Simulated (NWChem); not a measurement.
```
                    SMILES   formula  geometry optimised at
-  -----------------------  --------  ---------------------
A        [Cl][Y]([Cl])[Cl]      YCl3          PBE0/def2-SVP
B          O=C[Si@H]1C=CO1  C3H4O2Si          PBE0/def2-SVP
C  [F][Nb](=[O])([NH2])[F]  NbNH2OF2    PBE-D3(BJ)/def2-SVP
D                   [SnH4]      SnH4          PBE0/def2-SVP
```

Question: Rank by lowest singlet excitation energy, lowest first, as NWChem gives it at B3LYP/def2-SVP, full TDDFT; def2 core potentials past Kr. Flexible species stand in one conformer each, which need not be the lowest.

Answer: B (3.10 eV), A (4.45 eV), C (5.07 eV), D (8.47 eV)
